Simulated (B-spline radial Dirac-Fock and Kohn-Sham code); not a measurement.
Electron momentum distribution of Np³⁹⁺: Compton profiles

System: Np³⁹⁺ in the configuration 1s2 2s2 2p6 3s2 3p6 3d10 4s2 4p6 4d10 4f8.

The run's input, task.json:

```json
{"items": [{
  "Z": 93,
  "q": 39,
  "cfg": [[1, 0, 2], [2, 0, 2], [2, 1, 6], [3, 0, 2], [3, 1, 6], [3, 2, 10], [4, 0, 2], [4, 1, 6], [4, 2, 10], [4, 3, 8]],
  "A": 237,
  "rrms": 5.7436,
  "do": ["scatter"],
  "s": [0.0, 0.09, 0.11, 0.14, 0.16, 0.2, 0.24, 0.29, 0.35, 0.43, 0.52, 0.62, 0.75, 0.91, 1.11, 1.34, 1.62, 1.96, 2.37, 2.87, 3.47, 4.2, 5.08],
  "pz": [0, 0.1, 0.14, 0.21, 0.3, 0.44, 0.64, 0.93, 1.3, 2.0, 2.8, 4.1, 5.9, 8.6, 12.0, 18.0, 26.0, 38.0, 55.0, 80.0, 120.0],
  "hv_scatter": [1000, 8047.8, 10000, 30000, 50000, 100000, 500000, 1000000]
}]}
```

Launch: `python xray_run.py task.json out`

Calculated with an atomic code on a B-spline grid, using the impulse approximation on relativistic Hartree-Fock (Dirac-Fock) wave functions, averaged over the configuration. pz is in atomic units of momentum; subshell profiles are per electron, for a selection of subshells; open shells are spread over both j values by their weights.

```
  pz   J total   J 2s1/2   J 2p3/2   J 3d5/2   J 4f7/2
   0     2.246    0.0262    0.0150    0.0247    0.0417
0.64     2.240    0.0262    0.0150    0.0247    0.0417
0.93     2.232    0.0262    0.0150    0.0247    0.0417
 1.3     2.219    0.0261    0.0150    0.0247    0.0417
   2     2.181    0.0259    0.0150    0.0247    0.0417
 2.8     2.116    0.0256    0.0150    0.0247    0.0417
 4.1     1.959    0.0250    0.0150    0.0246    0.0415
 5.9     1.653    0.0237    0.0150    0.0245    0.0398
 8.6     1.158    0.0212    0.0148    0.0238    0.0317
  12    0.7260    0.0174    0.0144    0.0212    0.0177
  18    0.3702    0.0108    0.0127    0.0134   0.00419
  26    0.1748   0.00451   0.00933   0.00513  0.000542
  38   0.06947   0.00110   0.00465  0.000970  3.36e-05
  55   0.02548  0.000624   0.00144  0.000103  1.32e-06
  80  0.009011  0.000512  0.000266  6.66e-06    < 1e-6
 120  0.002776  0.000217  2.84e-05    < 1e-6    < 1e-6
```

J(0) = 2.246. The 4d5/2 subshell gives the largest part, 15 %.

Mean momentum ⟨p⟩ by subshell (a.u.): 1s1/2 114, 2s1/2 40.4, 2p1/2 52.4, 2p3/2 41.9, 3s1/2 20.1, 3p1/2 23.9, 3p3/2 20.8, 3d3/2 24.9, 3d5/2 24.0, 4s1/2 11.2, 4p1/2 12.6, 4p3/2 11.5, 4d3/2 12.9, 4d5/2 12.6, 4f5/2 14.0, 4f7/2 13.8.
